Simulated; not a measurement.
The iron ion Fe3+, 23 electrons, occupied as [Ne] 3s2 3p5.75 3d5 4d0.25 (fractional occupations, a model configuration).

Calculated with a radial shooting solver on a logarithmic mesh with Libxc functionals: non-relativistic Kohn-Sham, PBE, spin-polarised, spherical densities, point nucleus; open shells are filled with parallel spins first.

Energy parts (hartree):
part                       energy
total                 -1260.66306
kinetic                1259.76199
electron-nucleus      -2966.08871
Hartree                 499.95427
exchange-correlation    -54.29061

Orbitals (lengths in bohr, moments of r in powers of bohr; <r^-3> diverges for s and p1/2):
| orbital | occ. | eigenvalue (hartree) | <r^2> | <r^4> | <r^-3> |
|---|---|---|---|---|---|
| 1s up | 1 | -256.3137 | 0.004691 | 0.00005615 | - |
| 1s down | 1 | -256.3100 | 0.004690 | 0.00005614 | - |
| 2s up | 1 | -31.18529 | 0.08620 | 0.01294 | - |
| 2s down | 1 | -31.07829 | 0.08578 | 0.01280 | - |
| 2p up | 3 | -27.11456 | 0.06897 | 0.009656 | 462.6 |
| 2p down | 3 | -27.03228 | 0.06855 | 0.009521 | 464.7 |
| 3s up | 1 | -4.94064 | 0.7530 | 0.9058 | - |
| 3s down | 1 | -4.69756 | 0.7627 | 0.9352 | - |
| 3p up | 3 | -3.74193 | 0.8306 | 1.177 | 59.82 |
| 3p down | 2.75 | -3.50314 | 0.8483 | 1.241 | 58.40 |
| 3d up | 5 | -1.78179 | 1.139 | 2.835 | 5.959 |
| 3d down | 0 | -1.55551 | 1.241 | 3.452 | 5.678 |
| 4s up | 0 | -1.21602 | 5.627 | 47.08 | - |
| 4p up | 0 | -0.95258 | 7.304 | 80.49 | 7.180 |
| 4d up | 0.25 | -0.59025 | 13.49 | 277.6 | 0.6282 |
| 4f up | 0 | -0.36430 | 25.51 | 975.7 | 0.02308 |

The highest occupied level is 4d up at -16.062 eV. The configuration is held as typed, so some empty levels lie below it. Virial ratio -V/T = 2.00072. The spin density at the nucleus is -1.171 e/bohr^3 (1s -0.141, 2s -2.337, 3s 1.307), a Fermi contact field of -61.4 T. The density falls to 0.001 e/bohr^3 at r = 3.05 bohr. Summed over all electrons, <r^2> = 16.00 bohr^2, which gives a Langevin (diamagnetic) susceptibility term of -12.7 x 10^-6 cm^3/mol. Spin moment in Bohr magnetons: 5.5. The electron density at the nucleus is 1.192e+04 e/bohr^3.

The calculation behind this needed 0.14 s (wall time) on one thread (processor not recorded).
